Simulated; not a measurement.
Molecular dynamics of C₄H₁₁NSi

Input:

```yaml
crystal:
  periodic: [false, false, false]
  atoms:
    - { symbol: C, position_ang: [0.480132, -1.735324, -0.923043] }
    - { symbol: C, position_ang: [0.756621, -0.252185, -0.657141] }
    - { symbol: C, position_ang: [2.067371, 0.299944, -1.22676] }
    - { symbol: C, position_ang: [-0.098152, 0.570488, 0.018145] }
    - { symbol: "N", position_ang: [-1.395322, 0.252429, 0.521791] }
    - { symbol: Si, position_ang: [-2.074618, 1.092785, 1.928292] }
    - { symbol: H, position_ang: [-0.354705, -2.122848, -0.307766] }
    - { symbol: H, position_ang: [0.223177, -1.919531, -1.987995] }
    - { symbol: H, position_ang: [1.378032, -2.345491, -0.695842] }
    - { symbol: H, position_ang: [2.190921, 1.36904, -0.972481] }
    - { symbol: H, position_ang: [2.943317, -0.254715, -0.829373] }
    - { symbol: H, position_ang: [2.099879, 0.20416, -2.332928] }
    - { symbol: H, position_ang: [0.18013, 1.630617, 0.170945] }
    - { symbol: H, position_ang: [-1.606699, -0.772122, 0.435838] }
    - { symbol: H, position_ang: [-1.837457, 2.514506, 1.733447] }
    - { symbol: H, position_ang: [-3.497936, 0.790337, 1.969014] }
    - { symbol: H, position_ang: [-1.473491, 0.677408, 3.196058] }
basis:
  gaussian: { orbitals: STO-3G }
hamiltonian:
  xc: pbe
md:
  timestep: 0.5
  n_steps: 300
  ensemble: nve
  temperature: 300.0
  initial_velocities: maxwell_boltzmann
  seed: 161075
scf:
  lower_state_search: "off"
```

Run as:

```bash
$ dft run input.yaml --threads 1 --pin off --max-ram 2048MiB --backend cpu --events-out ev --progress --plain --runs-dir out
```

It starts from a relaxed structure.

Output, in part (step lines, the closing report, with atoms numbered from 0):

```
md step     0: t =     0.00 fs  T =   300.0 K  F+E_penalty+E_count = -13520.42922339 eV  E_kin = 0.581670 eV  conserved = -13519.84755339 eV  (14 SCF iters)
md step     1: t =     0.50 fs  T =   291.8 K  F+E_penalty+E_count = -13520.41300088 eV  E_kin = 0.565836 eV  conserved = -13519.84716452 eV  (19 SCF iters)
md step     2: t =     1.00 fs  T =   269.9 K  F+E_penalty+E_count = -13520.36963507 eV  E_kin = 0.523287 eV  conserved = -13519.84634811 eV  (19 SCF iters)
md step     3: t =     1.50 fs  T =   240.5 K  F+E_penalty+E_count = -13520.31162017 eV  E_kin = 0.466214 eV  conserved = -13519.84540646 eV  (19 SCF iters)
md step     4: t =     2.00 fs  T =   210.9 K  F+E_penalty+E_count = -13520.25357356 eV  E_kin = 0.408932 eV  conserved = -13519.84464124 eV  (19 SCF iters)
md step     5: t =     2.50 fs  T =   187.3 K  F+E_penalty+E_count = -13520.20749157 eV  E_kin = 0.363235 eV  conserved = -13519.84425640 eV  (19 SCF iters)
md step     6: t =     3.00 fs  T =   172.9 K  F+E_penalty+E_count = -13520.17948769 eV  E_kin = 0.335180 eV  conserved = -13519.84430788 eV  (19 SCF iters)
md step     7: t =     3.50 fs  T =   167.2 K  F+E_penalty+E_count = -13520.16884321 eV  E_kin = 0.324131 eV  conserved = -13519.84471182 eV  (19 SCF iters)
[... lines left out ...]
md step   297: t =   148.50 fs  T =    88.4 K  F+E_penalty+E_count = -13520.01674005 eV  E_kin = 0.171463 eV  conserved = -13519.84527683 eV  (20 SCF iters)
md step   298: t =   149.00 fs  T =    98.4 K  F+E_penalty+E_count = -13520.03644399 eV  E_kin = 0.190775 eV  conserved = -13519.84566886 eV  (20 SCF iters)
md step   299: t =   149.50 fs  T =   106.3 K  F+E_penalty+E_count = -13520.05202683 eV  E_kin = 0.206124 eV  conserved = -13519.84590331 eV  (20 SCF iters)
md step   300: t =   150.00 fs  T =   110.4 K  F+E_penalty+E_count = -13520.05999536 eV  E_kin = 0.214092 eV  conserved = -13519.84590292 eV  (20 SCF iters)
Total energy: -13520.06002458 eV, -496.8530416774 hartree
Atom 0 at     0.411055    -1.687059    -1.035205 Å, force     0.251776    -0.954571    -0.665820 eV/Å
Atom 1 at     0.774384    -0.256532    -0.708548 Å, force    -0.817651     0.120978     0.359852 eV/Å
Atom 2 at     2.031620     0.303586    -1.305122 Å, force     0.672789    -0.008031    -0.689346 eV/Å
Atom 3 at     0.020296     0.511919     0.114705 Å, force    -0.906841     1.190035     1.683366 eV/Å
Atom 4 at    -1.154076     0.153953     0.874995 Å, force     1.047374    -0.982993    -1.979260 eV/Å
Atom 5 at    -2.178182     1.141444     1.837023 Å, force    -0.029797     0.282201     2.060889 eV/Å
Atom 6 at    -0.672335    -1.906755    -0.906645 Å, force     0.133466     0.181321    -0.378201 eV/Å
Atom 7 at     0.757871    -1.940117    -2.086381 Å, force    -0.570037     0.059523     0.897692 eV/Å
Atom 8 at     0.922039    -2.389063    -0.339223 Å, force     0.172596    -0.036083    -0.130756 eV/Å
Atom 9 at     2.378265     1.182662    -0.740840 Å, force    -0.024640     0.356727    -0.222889 eV/Å
Atom 10 at     2.836539    -0.442037    -1.258591 Å, force     0.366056    -0.341238     0.126739 eV/Å
Atom 11 at     1.921400     0.527293    -2.393788 Å, force    -0.022094     0.310416     0.263300 eV/Å
Atom 12 at     0.316831     1.560834     0.392540 Å, force     0.196865    -0.611592    -0.430257 eV/Å
Atom 13 at    -1.647561    -0.701297     0.511401 Å, force     0.410406     0.010746     0.023779 eV/Å
Atom 14 at    -2.113653     2.580240     1.662092 Å, force     0.025322     0.123872    -0.429575 eV/Å
Atom 15 at    -3.465937     0.546980     1.650935 Å, force    -0.785814     0.085379    -0.152453 eV/Å
Atom 16 at    -1.829058     0.896464     3.254484 Å, force    -0.119776     0.213312    -0.337061 eV/Å
Dipole moment:    -0.262691     0.054534     0.013751 e Å
```

The steps, from the saved trajectory:

```json
{"time (fs)": "0.0", "T (K)": "300", "potential energy less start (eV)": "0.000", "conserved less start (meV/atom)": "0.00"}
{"time (fs)": "5.0", "T (K)": "166", "potential energy less start (eV)": "0.262", "conserved less start (meV/atom)": "0.08"}
{"time (fs)": "10.0", "T (K)": "178", "potential energy less start (eV)": "0.237", "conserved less start (meV/atom)": "0.04"}
{"time (fs)": "15.0", "T (K)": "141", "potential energy less start (eV)": "0.309", "conserved less start (meV/atom)": "0.09"}
{"time (fs)": "20.0", "T (K)": "207", "potential energy less start (eV)": "0.181", "conserved less start (meV/atom)": "0.05"}
{"time (fs)": "25.0", "T (K)": "162", "potential energy less start (eV)": "0.270", "conserved less start (meV/atom)": "0.09"}
{"time (fs)": "30.0", "T (K)": "170", "potential energy less start (eV)": "0.254", "conserved less start (meV/atom)": "0.06"}
{"time (fs)": "35.0", "T (K)": "118", "potential energy less start (eV)": "0.356", "conserved less start (meV/atom)": "0.11"}
{"time (fs)": "40.0", "T (K)": "191", "potential energy less start (eV)": "0.212", "conserved less start (meV/atom)": "0.05"}
{"time (fs)": "45.0", "T (K)": "188", "potential energy less start (eV)": "0.218", "conserved less start (meV/atom)": "0.09"}
{"time (fs)": "50.0", "T (K)": "199", "potential energy less start (eV)": "0.196", "conserved less start (meV/atom)": "0.05"}
{"time (fs)": "55.0", "T (K)": "127", "potential energy less start (eV)": "0.338", "conserved less start (meV/atom)": "0.10"}
{"time (fs)": "60.0", "T (K)": "141", "potential energy less start (eV)": "0.311", "conserved less start (meV/atom)": "0.08"}
{"time (fs)": "65.0", "T (K)": "171", "potential energy less start (eV)": "0.252", "conserved less start (meV/atom)": "0.10"}
{"time (fs)": "70.0", "T (K)": "194", "potential energy less start (eV)": "0.206", "conserved less start (meV/atom)": "0.07"}
{"time (fs)": "75.0", "T (K)": "127", "potential energy less start (eV)": "0.338", "conserved less start (meV/atom)": "0.12"}
{"time (fs)": "80.0", "T (K)": "140", "potential energy less start (eV)": "0.311", "conserved less start (meV/atom)": "0.08"}
{"time (fs)": "85.0", "T (K)": "127", "potential energy less start (eV)": "0.337", "conserved less start (meV/atom)": "0.11"}
{"time (fs)": "90.0", "T (K)": "231", "potential energy less start (eV)": "0.134", "conserved less start (meV/atom)": "0.04"}
{"time (fs)": "95.0", "T (K)": "174", "potential energy less start (eV)": "0.247", "conserved less start (meV/atom)": "0.09"}
{"time (fs)": "100.0", "T (K)": "157", "potential energy less start (eV)": "0.277", "conserved less start (meV/atom)": "0.06"}
{"time (fs)": "105.0", "T (K)": "137", "potential energy less start (eV)": "0.318", "conserved less start (meV/atom)": "0.10"}
{"time (fs)": "110.0", "T (K)": "197", "potential energy less start (eV)": "0.200", "conserved less start (meV/atom)": "0.05"}
{"time (fs)": "115.0", "T (K)": "164", "potential energy less start (eV)": "0.265", "conserved less start (meV/atom)": "0.09"}
{"time (fs)": "120.0", "T (K)": "151", "potential energy less start (eV)": "0.290", "conserved less start (meV/atom)": "0.07"}
{"time (fs)": "125.0", "T (K)": "107", "potential energy less start (eV)": "0.377", "conserved less start (meV/atom)": "0.11"}
{"time (fs)": "130.0", "T (K)": "182", "potential energy less start (eV)": "0.229", "conserved less start (meV/atom)": "0.07"}
{"time (fs)": "135.0", "T (K)": "197", "potential energy less start (eV)": "0.201", "conserved less start (meV/atom)": "0.09"}
{"time (fs)": "140.0", "T (K)": "203", "potential energy less start (eV)": "0.189", "conserved less start (meV/atom)": "0.06"}
{"time (fs)": "145.0", "T (K)": "150", "potential energy less start (eV)": "0.292", "conserved less start (meV/atom)": "0.08"}
{"time (fs)": "150.0", "T (K)": "110", "potential energy less start (eV)": "0.369", "conserved less start (meV/atom)": "0.10"}
```

All steps were run. The conserved energy stayed within 0.21 meV per atom of its start (net change 0.097 meV per atom), so the integration is sound. The temperature averaged 0.49 of the 300 K drawn at the start: a run that starts near a minimum puts about half its kinetic energy into the potential. A run of 0.15 ps of so small a system gives no equilibrium averages. Limits of this set-up: minimal basis.

The same pairs are bonded in the first frame and the last. Pairs count as bonded within 1.25 times the sum of covalent radii (0.12 Å more for H–H).

Last frame:

```xyz
17
Properties=species:S:1:pos:R:3
C 0.411 -1.687 -1.035
C 0.774 -0.257 -0.709
C 2.032 0.304 -1.305
C 0.020 0.512 0.115
N -1.154 0.154 0.875
Si -2.178 1.141 1.837
H -0.672 -1.907 -0.907
H 0.758 -1.940 -2.086
H 0.922 -2.389 -0.339
H 2.378 1.183 -0.741
H 2.837 -0.442 -1.259
H 1.921 0.527 -2.394
H 0.317 1.561 0.393
H -1.648 -0.701 0.511
H -2.114 2.580 1.662
H -3.466 0.547 1.651
H -1.829 0.896 3.255
```

Run time: 15 min on 1 thread of Arm Neoverse V1, on a shared host, peak memory 0.09 GiB.
